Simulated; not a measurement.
A set of 12 reactions (isomerisation), with CCSD(T)/CBS values in kJ/mol:

```tsv
reaction	ΔE
`C=C1CC1C` → `C=CC1CC1`	-40.7
`B/C(O)=C/C` → `CC1CB1O`	-112.6
`B1NB[SiH2]1` → `NB1B[SiH2]1`	139.9
`B[SiH2][SiH2]Cl` → `[SiH3][SiH2]BCl`	-16.8
`BOC(C)C` → `BCC(C)O`	150.6
`[OH][Al]1[CH2][CH]1[SiH3]` → `O[SiH]1C[CH2][AlH]1`	-23.8
`BC[SiH](C)Cl` → `CB([SiH3])CCl`	194.8
`BC[SiH](C)Cl` → `CBC([SiH3])Cl`	175.2
`C1=NC[Se]1` → `CN=C=[Se]`	-76.3
`N#C[SiH2]CF` → `C[SiH](F)C#N`	-261.8
`CS[SiH](O)S` → `SCO[SiH2]S`	151.1
`F[SiH](Cl)[SiH2][SiH3]` → `F[SiH]([SiH3])[SiH2]Cl`	25.2
```

Gas-phase electronic energies from the program, PBE0-D4/def2-TZVP geometries. CCSD(T)/CBS is the MP2 limit (def2-TZVPP, def2-QZVPP) plus CCSD(T) − MP2 in def2-TZVPP, frozen cores. Functionals use def2-TZVPP. B3LYP here is the variant with VWN-RPA as its local correlation; programs differ in this. For Se outer-core shells are correlated without core-valence functions, which leaves a few kJ/mol of doubt a bond. Scalar relativity is left out up to krypton. One conformer a species, not always the lowest. Close contacts that the SMILES don't draw, and that count in the energies: Cl···B 2.28 Å in `B[SiH2][SiH2]Cl`; H···Al 1.90 Å in `[OH][Al]1[CH2][CH]1[SiH3]`; Cl···B 2.32 Å in `CB([SiH3])CCl`.

Problem. Give the mean, mean absolute and largest difference (level minus CCSD(T)/CBS, kJ/mol) for: PBE-D4, r2SCAN-D4, B3LYP-D4, ωB97X-V, B2PLYP, PBE, PBE0, B3LYP, HF/def2-TZVPP, SCS-MP2/def2-TZVPP, CCSD/def2-TZVPP, CCSD(T)/def2-TZVPP, HF/def2-QZVPP, MP2/def2-QZVPP. (An estimate is asked.)

Solution. The calculation gave: 
| level | mean | mean absolute | largest |
| --- | --- | --- | --- |
| PBE-D4 | -3.8 | 9.2 | -28.4 |
| r2SCAN-D4 | -1.9 | 5.5 | -20.7 |
| B3LYP-D4 | -3.5 | 8.9 | -24.8 |
| ωB97X-V | -0.1 | 5.3 | 16.7 |
| B2PLYP | -2.4 | 5.1 | -23.4 |
| PBE | -4.1 | 9.1 | -27.8 |
| PBE0 | -2.5 | 5.8 | 13.1 |
| B3LYP | -4.1 | 9.5 | -30.1 |
| HF/def2-TZVPP | -1.6 | 15.4 | 36.8 |
| SCS-MP2/def2-TZVPP | -0.1 | 3.2 | -8.4 |
| CCSD/def2-TZVPP | -1.0 | 3.0 | 8.1 |
| CCSD(T)/def2-TZVPP | -0.9 | 2.6 | -6.4 |
| HF/def2-QZVPP | -1.5 | 15.5 | 37.3 |
| MP2/def2-QZVPP | 0.5 | 6.6 | -11.6 |

The largest T1 diagnostic in the set is 0.015, for `NB1B[SiH2]1` (customary mark 0.02).

CCSD(T)/CBS is a level of theory with its own doubt, and the functionals carry their triple-zeta basis error, so these figures describe this set and don't rank the functionals.

Wall times of runs on species here (7 to 14 atoms): PBE-D4/def2-TZVPP single point (23 runs), 1.8 to 5.5 s each; B3LYP-D4/def2-TZVPP single point (23 runs), 3.4 to 12 s each; r2SCAN-D4/def2-TZVPP single point (23 runs), 2.8 to 11 s each; MP2/def2-QZVPP single point (23 runs), 17 to 52 s each; PBE0-D4/def2-TZVP relaxation (23 runs), 18 s to 2.9 min each; CCSD(T)/def2-TZVPP single point (23 runs), 25 s to 7.3 min each. They ran on 2 to 4 threads of various AMD EPYC, Arm Neoverse and Intel Xeon processors (where recorded). Some hosts were shared, so the times are rough. The program was a development build.
